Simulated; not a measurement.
Question: Species: Cn. Configuration: [Rn] 5f14 6d10 7s1.75 7d0.25 (fractional occupations, a model configuration). Calculated with a radial shooting solver on a logarithmic mesh with Libxc functionals: Dirac Kohn-Sham, PBE, spin-unpolarised, spherical densities, finite nucleus; open shells fill j = l - 1/2 first; Fermi nuclear charge, rms radius 6.07 fm (estimated from 0.836 A^(1/3) + 0.57 fm). Some entries of the table are withheld. Estimate them.

| orbital | occ. | eigenvalue (hartree) | r(max) (bohr) | <r> (bohr) |
|---|---|---|---|---|
| 1s1/2 | 2 | -7031.496 | 0.005281 | 0.009826 |
| 2s1/2 | 2 | -1428.246 | 0.03464 | 0.04028 |
| 2p1/2 | 2 | -1392.952 | 0.02255 | 0.03121 |
| 2p3/2 | 4 | -994.5678 | 0.03458 | 0.04461 |
| 3s1/2 | 2 | -382.3234 | 0.09979 | 0.1068 |
| 3p1/2 | 2 | -364.6684 | 0.09065 | 0.09862 |
| 3p3/2 | 4 | -268.4128 | 0.1139 | 0.1225 |
| 3d3/2 | 4 | -240.3364 | 0.08610 | 0.1044 |
| 3d5/2 | 6 | -223.8850 | 0.09178 | 0.1109 |
| 4s1/2 | 2 | -108.9494 | 0.2211 | 0.2292 |
| 4p1/2 | 2 | (1) | 0.2152 | 0.2246 |
| 4p3/2 | 4 | (2) | 0.2578 | 0.2681 |
| 4d3/2 | 4 | -59.19731 | 0.2438 | 0.2595 |
| 4d5/2 | 6 | -54.77099 | 0.2547 | 0.2710 |
| 4f5/2 | 6 | -36.86718 | (3) | 0.2503 |
| 4f7/2 | 8 | -35.56600 | (4) | 0.2557 |
| 5s1/2 | 2 | -28.09252 | 0.4407 | 0.4539 |
| 5p1/2 | 2 | -24.18892 | 0.4444 | 0.4610 |
| 5p3/2 | 4 | -16.36329 | 0.5245 | 0.5466 |
| 5d3/2 | 4 | -10.65431 | 0.5421 | 0.5783 |
| 5d5/2 | 6 | -9.54631 | 0.5647 | 0.6040 |
| 6s1/2 | 2 | -5.00904 | 0.8750 | 0.9309 |
| 6p1/2 | 2 | -3.60767 | 0.9184 | 0.9941 |
| 5f5/2 | 6 | -2.82953 | 0.6082 | 0.7031 |
| 5f7/2 | 8 | -2.59749 | 0.6206 | 0.7201 |
| 6p3/2 | 4 | -1.99859 | 1.114 | 1.232 |
| 6d3/2 | 4 | -0.44201 | 1.346 | (5) |
| 7s1/2 | 1.75 | -0.40535 | 2.067 | 2.432 |
| 6d5/2 | 6 | -0.32440 | 1.434 | (6) |
| 7d3/2 | 0.25 | -0.01011 | 23.60 | 23.47 |

Answer: 
(1) 4p1/2 eigenvalue (hartree): -100.2377
(2) 4p3/2 eigenvalue (hartree): -72.84016
(3) 4f5/2 r(max) (bohr): 0.2082
(4) 4f7/2 r(max) (bohr): 0.2128
(5) 6d3/2 <r> (bohr): 1.657
(6) 6d5/2 <r> (bohr): 1.809

Cost: the run behind this took 0.51 s (wall time) on one thread (processor not recorded).
